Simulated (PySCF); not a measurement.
This PySCF input asks for the NMR shieldings of `C(=C)[CH2][Ge@H]([C]#N)[S]C`, C₅H₉GeNS; the geometry comes from GFN2-xTB.

```python
import basis_set_exchange as bse
import numpy as np
from pyscf import gto, dft
from pyscf.prop import nmr

atoms = """
C    -2.829083    1.053405    0.219629
C    -2.189103   -0.090172    0.053885
C    -1.340883   -0.408727   -1.127318
Ge    0.598925   -0.309775   -0.639715
C     0.930817   -1.340082    0.967695
N     1.138064   -1.926003    1.929406
S     1.228663    1.777396   -0.222606
C     2.872224    1.475041    0.517456
H    -3.425181    1.247708    1.094288
H    -2.787243    1.836550   -0.519687
H    -2.240148   -0.861580    0.812880
H    -1.520373    0.297358   -1.938376
H    -1.542785   -1.418302   -1.488418
H     1.536672   -0.980905   -1.650396
H     3.298738    2.455147    0.702567
H     2.763010    0.933471    1.452620
H     3.500689    0.920964   -0.173820
"""
names = dict.fromkeys(["C", "Ge", "N", "S", "H"], "pcSseg-1")
basis = {el: gto.basis.parse(bse.get_basis(n, elements=[el], fmt="nwchem")) for el, n in names.items()}
mol = gto.M(atom=atoms, basis=basis, charge=0, verbose=0)
mf = dft.RKS(mol, xc="PBE0")
mf.grids.level = 2
mf.grids.alignment = dft.numint.BLKSIZE   # the property module wants whole blocks of grid points
mf.conv_tol = 1e-9
mf.kernel()

calc = nmr.RKS(mf)   # GIAO
C = mf.mo_coeff
Co = C[:, mf.mo_occ > 0]
resp = mf.gen_response(singlet=True, hermi=2)
def vind(x):   # induced exchange potential for any number of trial vectors
    d = np.einsum("pi,xij,qj->xpq", C, 2 * x.reshape(-1, C.shape[1], Co.shape[1]), Co, optimize=True)
    return np.einsum("xpq,pi,qj->xij", resp(d - d.transpose(0, 2, 1)), C, Co, optimize=True).ravel()
mo1, _ = nmr.rhf.solve_mo1(calc, with_cphf=vind)
sigma = calc.kernel(mo1)
for i, s in enumerate(sigma):   # ppm
    w = np.linalg.eigvalsh((s + s.T) / 2)
    print("%2d %-2s iso %8.1f  s11 %8.1f  s22 %8.1f  s33 %8.1f" % (i, mol.atom_pure_symbol(i), w.mean(), *w))
```

Q: What does it print?

A: 
```
 0 C  iso     61.6  s11    -53.1  s22     80.1  s33    157.7
 1 C  iso     47.9  s11    -73.6  s22     54.0  s33    163.3
 2 C  iso    157.7  s11    140.5  s22    158.4  s33    174.1
 3 Ge iso   1393.6  s11   1276.2  s22   1345.9  s33   1558.6
 4 C  iso     64.7  s11    -50.7  s22    -46.6  s33    291.3
 5 N  iso    -94.0  s11   -301.9  s22   -279.0  s33    299.0
 6 S  iso    690.2  s11    576.3  s22    650.7  s33    843.8
 7 C  iso    171.7  s11    159.3  s22    165.0  s33    190.8
 8 H  iso     26.2  s11     22.9  s22     25.4  s33     30.4
 9 H  iso     26.3  s11     21.8  s22     25.8  s33     31.2
10 H  iso     25.3  s11     22.8  s22     24.4  s33     28.8
11 H  iso     29.5  s11     26.0  s22     27.4  s33     35.2
12 H  iso     29.3  s11     24.7  s22     27.0  s33     36.1
13 H  iso     26.2  s11     19.9  s22     20.9  s33     37.8
14 H  iso     29.5  s11     23.5  s22     26.2  s33     38.9
15 H  iso     29.3  s11     23.1  s22     28.2  s33     36.6
16 H  iso     29.6  s11     23.9  s22     27.4  s33     37.6
```

These numbers come from an equivalent density-fitted implementation of the same equations, which agrees with the script to about 0.01 ppm for H and up to a few tenths of a ppm for heavy atoms, so last digits may differ.

Relativistic effects, spin–orbit coupling among them, are left out; they matter for Ge and for the light atoms bonded to it.

Size and cost of the density-fitted run: 212 basis functions, 44 s wall time on 1 thread of an Arm Neoverse V2, shared host; peak memory 1 GiB.
